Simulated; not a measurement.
Reactions of `C[BH][Al]([OH])[InH2]`.

Gas-phase electronic energies from the program, PBE0-D4/def2-TZVP geometries. CBS: MP2 limit from def2 TZ/QZ plus the TZ coupled-cluster correction, frozen cores. This one scheme is used for every species, atoms too. For atomizations the MP2-based limit and the directly extrapolated one differ by several kJ/mol either way, and by 10 to 25 for some Ge, Se and Sn compounds, so smaller differences from it don't rank the levels. Functionals use def2-TZVPP. B3LYP here is the variant with VWN-RPA as its local correlation; programs differ in this. Open shells (•) are unrestricted, without spin–orbit coupling. Spin–orbit coupling would lower the free atoms: a little for Al, B, C, O; strongly for In. def2 core potentials past Kr. Bonds to In are less sure, by a few kJ/mol each and by 10 to 20 or more in all where they break to atoms, as the def2 sets lack core-valence functions. One conformer a species, not always the lowest.

```
                                                                    reaction  B3LYP-D4 (kJ/mol)  CCSD/CBS(def2) (kJ/mol)  CCSD(T)/CBS(def2) (kJ/mol)
                   `C[BH][Al]([OH])[InH2]` → Al• + B• + C• + 7 H• + In• + O•               3775                     3746                        3793
           `C[BH][Al]([OH])[InH2]` + CH₃OH → `C[O][InH2]` + `C[BH][AlH][OH]`                  4                        5                           3
                  `C[BH][Al]([OH])[InH2]` + H₂ → `C[BH][AlH][OH]` + `[InH3]`                 25                       24                          29
  `C[BH][Al]([OH])[InH2]` + `FC[SiH3]` → `FC[SiH2][InH2]` + `C[BH][AlH][OH]`                 10                        9                           7
             `C[BH][Al]([OH])[InH2]` + H–F → `C[BH][Al]([OH])[F]` + `[InH3]`               -157                     -152                        -149
          `C[BH][Al]([OH])[InH2]` + `CCO` → `CC[O][InH2]` + `C[BH][AlH][OH]`                  7                        6                           4
              `C[BH][Al]([OH])[InH2]` + H–F → `[F][InH2]` + `C[BH][AlH][OH]`                -41                      -35                         -33
        `C[BH][Al]([OH])[InH2]` + `BBC` → `BB[CH2][InH2]` + `C[BH][AlH][OH]`                 30                       18                          10
`C[BH][Al]([OH])[InH2]` + `FC1C=N1` → `F[C]1([InH2])C=N1` + `C[BH][AlH][OH]`                 67                       67                          65
```

Largest T1 diagnostic: 0.018, for Al•.

Wall times of runs on species here (2 to 12 atoms): PBE0-D4/def2-TZVPP single point (17 runs), 0.05 to 4.4 s each on 2 to 4 threads; B3LYP-D4/def2-TZVPP single point (17 runs), 0.1 to 7.5 s each on 2 to 4 threads; PBE0-D4/def2-TZVP relaxation (17 runs), 0.15 s to 1.8 min each on 2 to 4 threads; CCSD(T)/def2-TZVPP single point (17 runs), 0.1 s to 2.6 min each on 2 to 4 threads, plus one NVIDIA H100 GPU for one of the runs; PBE0-D4/def2-TZVP vibrational analysis (17 runs), 0.15 s to 5.3 min each on 2 to 4 threads. They ran on various Arm Neoverse and Intel Xeon processors (where recorded). Some hosts and some GPUs were shared with other jobs. The program was a development build.
